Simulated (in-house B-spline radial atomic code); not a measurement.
# RPA and G0W0 on LC-wPBE: Rf²⁺

Configuration [Rn] 5f14 7s2, mean-field start LC-wPBE. Computed with an all-electron radial atomic-structure program (B-spline basis): all electrons, scalar-relativistic (spin-free one-electron X2C), finite nucleus, each spin shell either full or empty, empty states to l = 9 with an (l + 1/2)⁻⁴ tail; G0W0 by contour deformation at full frequency.

Without the two-electron picture change, the correlation of inner shells comes somewhat too large for so heavy an element.

Command:
```bash
python run_gw.py task.json out
```
Settings (radii: box in bohr, nucleus in fm):
```
Z                        104
electrons                102
configuration            [Rn] 5f14 7s2
hamiltonian              x2c
method                   lc_wpbe
lmax                     9
rms_radius               5.95324
spin_polarised           False
box_radius               17.55
intervals                68
ion_configuration        [Rn] 5f14 7s1
```

Run time, properties included: 41 s on 1 thread of Arm Neoverse N1 (shared host).

Energies (hartree):

```csv
term,value
mean-field total,-38528.45932
Hartree-Fock functional on these orbitals,-38516.02532
direct second order,-11.239
second-order exchange,2.6891
SOSEX correction,2.5284
```

**Question.** What is the RPA correlation energy, and what remains with SOSEX?

**Answer.** RPA gives -9.8159 hartree (-2.62 eV per electron); RPA + SOSEX gives -7.2874, and the second-order doubles -8.5496 hartree (no singles). RPA lacks exchange-type terms and so overcorrelates at short range.

Quasi-particle levels (eV):

| level | occupied | mean field | Σx - vxc | Σc | QP weight | G0W0 |
| --- | --- | --- | --- | --- | --- | --- |
| 7s | yes | -23.281 | 1.09 | ? | ? | ? |
| 5f | yes | -41.24 | -5.44 | 1.70 | 0.904 | -44.98 |
| 6p | yes | -57.32 | -3.14 | -0.08 | 0.875 | -60.54 |
| 6d | no | -14.030 | 1.93 | -1.92 | 0.945 | -14.023 |

G0W0 = mean field + (Σx - vxc) + Σc, with Σc (partial-wave tail included) taken at the quasi-particle energy. Only the outer levels were computed. Levels of low weight are left out.

**Question.** Where does G0W0 put 7s?

**Answer.** At -23.898 eV, with Σc = -1.71 eV and a quasi-particle weight of 0.960. The tabulated removal energy is 23.84 ± 0.04 eV (NIST, tabulated theory); the calculation leaves out spin-orbit coupling, Breit and QED terms, and what these don't explain is the method's own error.

**Question.** What does it cost to remove one electron (to [Rn] 5f14 7s1) by differences of total energies, each species on its own start (correlation terms add to the Hartree-Fock functional)?

**Answer.** LC-wPBE 23.365 eV, Hartree-Fock functional 22.022 eV, + RPA 23.668 eV, + RPA + SOSEX 23.346 eV, + second order 24.332 eV. Tabulated: 23.84 ± 0.04 eV (NIST, tabulated theory); the calculation leaves out spin-orbit coupling, Breit and QED terms, and what these don't explain is the method's own error.
